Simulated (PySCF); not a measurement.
## Nuclear repulsion and electron count by hand

System: BBr$_{2}$, charge +1, singlet, geometry from GFN2-xTB (a state made from the parent by changing its charge). Level: PySCF with PBE/STO-3G. Sums are taken with unrounded values, so a last digit can differ.

Coordinates (Å):

```
atom        x        y         z
----  -------  -------  --------
Br1   0.00000  0.00000  -1.74082
B2    0.00000  0.00000   0.00000
Br3   0.00000  0.00000   1.74082
```

Task: Work out the nuclear repulsion energy and the numbers of alpha and beta electrons.

Result: In atomic units each pair adds Z_i Z_j / r_ij, with r in bohr (1 bohr = 0.529177 Å).
| pair | r (Å) | r (bohr) | Z_i Z_j | term (Eh) |
|---|---|---|---|---|
| Br1-B2 | 1.7408 | 3.2897 | 175 | 53.1968 |
| Br1-Br3 | 3.4816 | 6.5793 | 1225 | 186.1887 |
| B2-Br3 | 1.7408 | 3.2897 | 175 | 53.1968 |
The sum is 292.5823 Eh; PySCF gives 292.5823 Eh. The atomic numbers add up to 75, so at charge +1 there are 74 electrons; multiplicity 1 means 0 unpaired, so 37 alpha and 37 beta.
